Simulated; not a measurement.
Calculated with an electronic-structure code (gas phase, PBE0-D4/def2-TZVP geometries, no zero-point term in ΔE). CBS: MP2 limit from def2 TZ/QZ plus the TZ coupled-cluster correction, frozen cores. DFT in def2-TZVPP. B3LYP here is the variant with VWN-RPA as its local correlation; programs differ in this. For Br outer-core shells are correlated without core-valence functions, which leaves a few kJ/mol of doubt a bond. Scalar relativity is left out up to krypton. Each species was taken in one conformer, which may not be the lowest.

Reaction (redistribution): `CB(S)CF` + `B[SiH2]CBr` → `CB(Br)CF` + `B[SiH2]CS`

Q: Is it downhill or uphill in electronic energy at CCSD(T)/CBS, and by how much? (An estimate is asked.)

A: The calculation gave: Downhill: ΔE = -6.1 kJ/mol.

Q: What do these levels give: PBE-D4, r2SCAN-D4, PBE0-D4, B3LYP-D4, ωB97X-V, PBE0, B3LYP, HF/def2-TZVPP, MP2/def2-TZVPP, CCSD/def2-TZVPP, CCSD(T)/def2-TZVPP, HF/CBS(def2)? (Best estimate.)

A: The calculation gave: PBE-D4 -1.4, r2SCAN-D4 -3.5, PBE0-D4 -4.5, B3LYP-D4 -2.2, ωB97X-V -5.5, PBE0 -4.5, B3LYP -2.1, HF/def2-TZVPP -9.5, MP2/def2-TZVPP -5.8, CCSD/def2-TZVPP -4.9, CCSD(T)/def2-TZVPP -3.5, HF/CBS(def2) -9.9 kJ/mol.

Largest T1 diagnostic among the species: 0.012.

From PBE to PBE0 (25 % exact exchange), in def2-TZVPP and without D4, ΔE moves by −3.1 kJ/mol. In def2-TZVPP, CCSD(T) changes the Hartree–Fock value by +6.0 kJ/mol (the triples alone add +1.5 kJ/mol) and MP2 changes it by +3.7 kJ/mol.

Wall times of runs on species here (10 to 11 atoms): PBE-D4/def2-TZVPP single point (4 runs), 1.9 to 5 s each; B3LYP-D4/def2-TZVPP single point (4 runs), 4.3 to 9 s each; PBE0-D4/def2-TZVP relaxation (4 runs), 21 s to 1.8 min each; CCSD(T)/def2-TZVPP single point (4 runs), 2.3 to 10 min each. They ran on 2 to 4 threads of various Arm Neoverse processors. The hosts were shared, so the times are rough. The program was a development build.
